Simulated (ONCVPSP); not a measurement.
# Before and after: ONCV potential for americium

```
Element                 : Am (Z = 95)
Generator               : ONCVPSP 4.0.1
Type                    : optimised norm-conserving Vanderbilt (ONCV)
Functional              : PBE
Relativity              : scalar-relativistic
Frozen core             : [Xe] 4f14 5d10
Valence charge          : 17
Reference configuration : 5f7 6s2 6p6 7s1.5 (charge +0.5)
Partial waves           : 6s+7s: rc 2.20 bohr, ncon 4, nbas 9, qcut 4.1 1/bohr, 2 projectors; 6p: rc 1.95 bohr, ncon 4, nbas 7, qcut 4.7 1/bohr, 2 projectors, debl 1.1 Ha; d scattering state at 0.05 Ha: rc 1.75 bohr, ncon 4, nbas 8, qcut 6.5 1/bohr, 2 projectors, debl 2.4 Ha; 5f: rc 1.20 bohr, ncon 4, nbas 9, qcut 8.1 1/bohr, 1 projector
Local potential         : polynomial inside 1.10 bohr (lpopt 5, dvloc0 1 Ha)
Core correction         : none
```

Change: local potential polynomial inside 1.10 bohr (lpopt 5, dvloc0 9 Ha).

Cutoffs: the cutoffs (Ha) at which the residual kinetic energy of the hardest occupied pseudo-wave falls to 1 and 0.1 mHa per electron; they do not see the model core or the augmentation charge, which bear on the density cutoff. Errors are all-electron minus pseudo energies relative to the spin-unpolarised reference configuration.

Task: How do hardness, ghosts and transferability respond?

Result: The potential gets neither clearly harder nor softer (232 Ha and 279 Ha → 232 Ha and 279 Ha); the bound ghosts move from d, p, s to d, s; the errors of the 4 common tests hardly move; the range in which the s phases agree widens (upper end 3.9 → at the end of the scan); the range in which the p phases agree narrows (upper end at the end of the scan → 2.5). In the separable form a ghost depends on how the local part lies against the semilocal potential of the channel, so the choice of the local part can create or remove one.

```tsv
quantity	base	changed
cutoff, loose	232 Ha	232 Ha
cutoff, tight	279 Ha	279 Ha
bound ghosts	s, p, d	s, d
GHOST(+) flags under 300 eV	d at 192.4 eV	p at 81.2 eV
error for 5f7 6s2 6p6 7s2, meV [ΔE -2.55 eV]	+1.8	+1.8
error for 5f7 6s2 6p6 7s1, meV [ΔE 3.84 eV]	-2.9	-2.9
error for 5f7 6s2 6p6 7s0, meV [ΔE 15.72 eV]	-8.6	-8.9
error for 5f7 6s2 6p6 7s1 7p1, meV [ΔE 0.51 eV]	-0.6	-0.6
s: phases at 2.23 bohr within 0.05 rad from the reference energy up to (Ha; the scan ends near 5)	3.9	to the end of the scan
p: phases at 1.98 bohr within 0.05 rad from the reference energy up to (Ha; the scan ends near 5)	to the end of the scan	2.5
d: phases at 1.78 bohr within 0.05 rad from the reference energy up to (Ha; the scan ends near 5)	to the end of the scan	to the end of the scan
f: phases at 1.22 bohr within 0.05 rad from the reference energy up to (Ha; the scan ends near 5)	to the end of the scan	to the end of the scan
```

 A true bound ghost makes a file unfit for plane-wave use even where its test errors are small: the radial tests pick states by their node count and pass the ghost by.

The phases are scanned on a grid, which can step over a narrow ghost, so a range of agreement may be shorter than given.

Cost: of two timed runs behind this, the shorter took 4.6 s of wall time and the longer 4.7 s, on one thread (processor not recorded).
